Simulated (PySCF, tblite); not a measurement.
C3H5BrO3Si.
Atom-mapped SMILES: `[O:1]=[C:2]1[O:3][SiH2:4][C@@H:5]([CH2:6][Br:7])[O:8]1` (hydrogens: H9, H10 on Si4; H11 on C5; H12, H13 on C6)

Jobs on this species (13 atoms, 96 electrons) with PySCF (density fitting) and tblite. Hardware of each: one thread, Arm Neoverse N1 (aarch64), on a shared host. Other jobs ran on the host; a repeat could differ by tens of per cent or more.

| level and settings | work | basis functions | SCF cycles | wall time |
| --- | --- | --- | --- | --- |
| CAM-B3LYP/def2-SVPD | 8 singlets by full TDDFT, 3 Tamm–Dancoff triplets, polarisability | 234 | ? | ? |
| PBE0/pcSseg-1 | shieldings, ring-centre shieldings, charges and field gradients | 192 | ? | ? |
| GFN2-xTB | L-BFGS relaxation | – | – | – |
| GFN2-xTB | Hessian by finite differences | – | – | – |

Fill in the missing figures.

- CAM-B3LYP/def2-SVPD; 8 singlets by full TDDFT, 3 Tamm–Dancoff triplets, polarisability: 2.2 min, 12 SCF cycles
- PBE0/pcSseg-1; shieldings, ring-centre shieldings, charges and field gradients: 58 s, 12 SCF cycles
